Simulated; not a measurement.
## A barrier at the coupled-cluster level

Start structure (C$_{2}$H$_{3}$AlCl$_{2}$, closed shell), relaxed at PBE0-D4/def2-TZVP:

Al1  (-1.081, -0.092, -0.210)
H2  (-1.405, -1.471, 0.472)
Cl3  (-0.959, 0.009, -2.315)
Cl4  (-1.695, 1.693, 0.735)
C5  (1.301, 0.495, 0.044)
C6  (1.236, -0.566, 0.608)
H7  (1.395, 1.438, -0.449)
H8  (1.208, -1.505, 1.115)
(Å)

The step: AlHCl₂ ([Cl][AlH][Cl]) + C₂H₂ (C#C) → C₂H₃AlCl₂ ([CH2][CH][Al]([Cl])[Cl]); bonds formed: Al1–C5, H2–C6; bonds broken: Al1–H2. Program: an electronic-structure code. Basis: def2-TZVPP and def2-QZVPP. Cores are frozen in the correlated methods. Extrapolation: Hartree–Fock as exp(−7.88 √X), correlation as X^−2.97. Energies below are by CCSD(T) at an estimated basis limit (MP2 extrapolated from triple and quadruple zeta, plus CCSD(T) − MP2 in triple zeta).

Task: What are the electronic barrier and the energy of the step, from the start structure to the end structure? (Judge from chemistry; the value comes from the calculation.)

Result: By the calculation: Barrier 0.747 eV; step energy -1.620 eV (downhill); reverse barrier, their difference, 2.367 eV. Barrier and step energy count from the start structure, the reverse barrier from the end structure.

The saddle point: One imaginary mode of 674i cm⁻¹.
```csv
pair,start (Å),saddle (Å),end (Å)
Al1–C5,2.47,2.09,1.92
H2–C6,2.80,1.85,1.09
Al1–H2,1.57,1.63,2.98
```

Zero-point energy (harmonic, PBE0-D4): ZPE is 1.057 eV at the start and 1.056 eV at the saddle, so the barrier goes from 0.747 to 0.747 eV.

The T1 diagnostic stays at or below 0.016.

Labels in which every atom is bracketed show which atoms are joined, not bond orders.

For scale, one of the runs: CCSD(T)/def2-TZVPP, 230 basis functions, launched by `dft run in.yaml --threads 4 --pin off --events-out ev --progress --plain --max-ram 9574MiB`. Hardware: 4 CPU threads of an Arm Neoverse V2, shared host. Wall time 76 s; peak host memory 3.6 GiB.
